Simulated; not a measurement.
Reaction (ligand exchange at the Si–N bond): `BN(CC)[SiH2]Cl` + `F[Si](F)(S)Cl` → `F[Si](F)(Cl)S[SiH2]Cl` + `BNCC`

Calculated with an electronic-structure code (gas phase, PBE0-D4/def2-TZVP geometries, no zero-point term in ΔE). CBS: MP2 limit from def2 TZ/QZ plus the TZ coupled-cluster correction, frozen cores. One conformer a species, not always the lowest.

```tsv
species	HF/def2-TZVPP energy (Eh)
`BN(CC)[SiH2]Cl`	-908.73576
`F[Si](F)(S)Cl`	-1345.78615
`F[Si](F)(Cl)S[SiH2]Cl`	-2094.90577
`BNCC`	-159.61945
```

Work out ΔE.

ΔE = (-2094.90577) + (-159.61945) − (-908.73576) − (-1345.78615) = -0.00331 Eh = -8.7 kJ/mol. CCSD(T)/CBS gives -14.6 kJ/mol.

Largest T1 diagnostic among the species: 0.012.

From PBE to PBE0 (25 % exact exchange), in def2-TZVPP and without D4, ΔE moves by +3.0 kJ/mol.

Wall times of runs on species here: PBE0-D4/def2-TZVP vibrational analysis (2 runs), 86 s to 2.9 min each. They ran on 2 threads (processor not recorded). Development build of the program.
